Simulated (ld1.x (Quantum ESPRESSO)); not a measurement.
Pu: TM semilocal pseudisation with LDA (PZ), scalar-relativistic reference atom.

Pu, norm-conserving Troullier–Martins (semilocal form), made with ld1.x (Quantum ESPRESSO) 7.5 (LDA (PZ), scalar-relativistic). Core [Rn], reference 5f5 6d1 7s2 7p0. Waves: 7p (bound, empty): rc 3.95 bohr; 6d (bound): rc 1.76 bohr; 5f (bound): rc 1.75 bohr; 7s (bound): rc 2.80 bohr. Local part: the s channel. Core correction: a·sin(br)/r model core inside 1.10 bohr.

Q: Does the generator finish with these settings?

A: Yes, a potential is produced and its reference levels are reproduced.

Q: Estimate the cutoffs (Ry, on a coarse ladder) from which the occupation-weighted sum of valence levels, in a spherical-Bessel basis at the reference potential, stays within 10 and 1 mRy of its value at 400 Ry.

A: 100 Ry and 110 Ry.

Q: Which valence shell sets the plane-wave cutoff?

A: 5f: its level needs 100 Ry to come within 1 mRy, against 50 Ry for 6d.

Q: Tests: 5f6 6d0 7s2 7p0; 5f6 6d0 7s1 7p0; 5f6 6d0 7s0 7p0; 5f6 6d0 7s1.5 7p0; 5f5 6d1 7s1 7p0; 5f6 6d0 7s0 7p2; 5f4 6d0 7s0 7p0. Which has the largest error in its energy relative to the reference configuration, and how large is it?

A: 5f4 6d0 7s0 7p0, with -1751 meV (all-electron minus pseudo) on +74.56 eV.

Cost: the calculation behind this needed 3.8 s of wall time on one thread (processor not recorded).
